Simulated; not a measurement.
All-electron atom: Cn I in [Rn] 5f14 6d10 7s2 (a chosen configuration; the ground configuration is not known). Method: Dirac Kohn-Sham, PBE, spin-unpolarised, spherical densities, point nucleus; computed with a radial shooting solver on a logarithmic mesh with Libxc functionals.

Unscreened Slater integrals over Kohn-Sham orbitals (eV). Large and small components are both included.

F0(6d5/2,6d5/2): 13.533
F2(6d5/2,6d5/2): 7.0351
F4(6d5/2,6d5/2): 4.6581
F0(6d5/2,7s1/2): 11.259
G2(6d5/2,7s1/2): 4.2482
F0(6d5/2,6d3/2): 14.122
F2(6d5/2,6d3/2): 7.3422
G2(6d5/2,6d3/2): 7.2951
G4(6d5/2,6d3/2): 4.8488
F0(6d5/2,6p3/2): 15.777
F2(6d5/2,6p3/2): 7.6460
G1(6d5/2,6p3/2): 8.7103
G3(6d5/2,6p3/2): 5.4509
F0(7s1/2,7s1/2): 10.060
F0(7s1/2,6d3/2): 11.555
G2(7s1/2,6d3/2): 3.7640
F0(7s1/2,6p3/2): 12.275
G1(7s1/2,6p3/2): 1.7884
F0(6d3/2,6d3/2): 14.797
F2(6d3/2,6d3/2): 7.7693
F0(6d3/2,6p3/2): 16.752
F2(6d3/2,6p3/2): 8.4812
G1(6d3/2,6p3/2): 10.196
G3(6d3/2,6p3/2): 6.3758
F0(6p3/2,6p3/2): 19.854
F2(6p3/2,6p3/2): 10.863

Timing: the calculation behind this took 0.18 s (wall time) on one thread (processor not recorded).
